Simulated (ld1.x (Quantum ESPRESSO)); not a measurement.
Am: excitation energies, all-electron against TM

```
Element                 : Am (Z = 95)
Generator               : ld1.x (Quantum ESPRESSO) 7.5
Type                    : norm-conserving Troullier–Martins (Kleinman–Bylander form)
Functional              : PBE
Relativity              : fully relativistic
Frozen core             : [Xe] 4f14 5d10
Valence charge          : 17
Reference configuration : 5f6 6s2 6p6 6d0 7s0 7p0 (charge +3)
Partial waves           : 6s (bound): rc 1.90 bohr; 6d (bound, empty): rc 2.00 bohr; 5f (bound): rc 0.90 bohr; 6p (bound): rc 2.20 bohr
Local potential         : the p channel
Core correction         : Bessel-smoothed model core inside 0.80 bohr
```

Open shells are filled in proportion to 2j + 1 (rel_dist='average').

Energies are relative to the spin-unpolarised reference configuration 5f6 6s2 6p6 6d0 7s0 7p0; without spin polarisation the order of configurations can differ from experiment. The p channel is local and has no spin–orbit splitting in the pseudo-atom.

```tsv
valence configuration	charge	ΔE all-electron (eV)	error AE − PS (meV)
5f7 6s2 6p6 6d0 7s2 7p0	0	-40.740	+1146
5f7 6s2 6p6 6d0 7s1 7p0	+1	-34.327	+761
5f7 6s2 6p6 6d0 7s0 7p0	+2	-22.440	-10
5f7 6s2 6p5 6d0 7s2 7p0	+1	-12.185	+2454
5f8 6s2 6p6 6d0 7s0 7p0	+1	-32.577	-23
```

Q: What are ΔE and the potential's error for 5f6 6s2 6p6 6d1 7s1 7p0?

A: ΔE = -31.257 eV all-electron; the error (AE − PS) is +1041 meV.

Q: What are ΔE and the potential's error for 5f7 6s2 6p6 6d1 7s1 7p0?

A: ΔE = -38.038 eV all-electron; the error (AE − PS) is +583 meV.

These tests converged, but a pseudo level misses the all-electron one widely, so the file describes the atom poorly there or has found another state: 5f7 6s2 6p6 6d0 7s2 7p0: 6p by 8.3 eV; 5f7 6s2 6p6 6d0 7s1 7p0: 6p by 8.0 eV; 5f7 6s2 6p6 6d0 7s0 7p0: 6p by 7.6 eV; 5f6 6s2 6p6 6d1 7s1 7p0: 6p by 8.5 eV; 5f7 6s2 6p6 6d1 7s1 7p0: 6p by 7.9 eV; 5f7 6s2 6p5 6d0 7s2 7p0: 6p by 8.7 eV; 5f8 6s2 6p6 6d0 7s0 7p0: 6p by 7.3 eV.

An occupied level of the Bessel-basis test differs from the generator's by 1.56 Ry, so cutoffs and ghosts were not judged. The potential misses its own reference levels by up to 8.2 eV, so it is not fit for use.

Time and hardware: the calculation behind this took 3 s of wall time on one thread (processor not recorded).
